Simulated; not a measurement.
Reactions of C$_{2}$H$_{4}$B$_{2}$O, SMILES `BC#CBO`.

Program: an electronic-structure code. Geometries: PBE0-D4/def2-TZVP. ΔE: electronic, gas phase. CBS: MP2 limit from def2 TZ/QZ plus the TZ coupled-cluster correction, frozen cores. This one scheme is used for every species. One conformer a species, not always the lowest.

(1) Order these by ΔE at CCSD(T)/CBS, lowest first. (An estimate is asked.)
A. `BC#CBO` + H₂ → `BC#C` + `BO`
B. `BC#CBO` + `CC` → `CCBO` + `BC#C`
C. `BC#CBO` + `OB(F)F` → `OBB(O)F` + `BC#CF`
D. `BC#CBO` + `NCS` → `BSCN` + `C#CBO`
E. `BC#CBO` + `[SiH3]S` → `BS[SiH3]` + `C#CBO`
F. `BC#CBO` + `C1[SiH2][SiH2]1` → `BC1[SiH2][SiH2]1` + `C#CBO`
G. `BC#CBO` + H–F → `BC#CF` + `BO`
H. `BC#CBO` + `N[SiH](F)F` → `BN[SiH](F)F` + `C#CBO`

Largest T1 diagnostic: 0.016, for `BC#CBO`.

## Answers

(1) H (-18.1 kcal/mol), D (-11.8 kcal/mol), E (-8.5 kcal/mol), F (-0.6 kcal/mol), A (+8.8 kcal/mol), B (+13.8 kcal/mol), G (+47.2 kcal/mol), C (+85.6 kcal/mol).

Wall-clock times of runs on species here: PBE0-D4/def2-TZVP vibrational analysis (18 runs), 0.15 s to 4 min each. They ran on 2 to 4 threads of various AMD EPYC, Arm Neoverse and Intel Xeon processors (where recorded). Some shared hosts; development build.
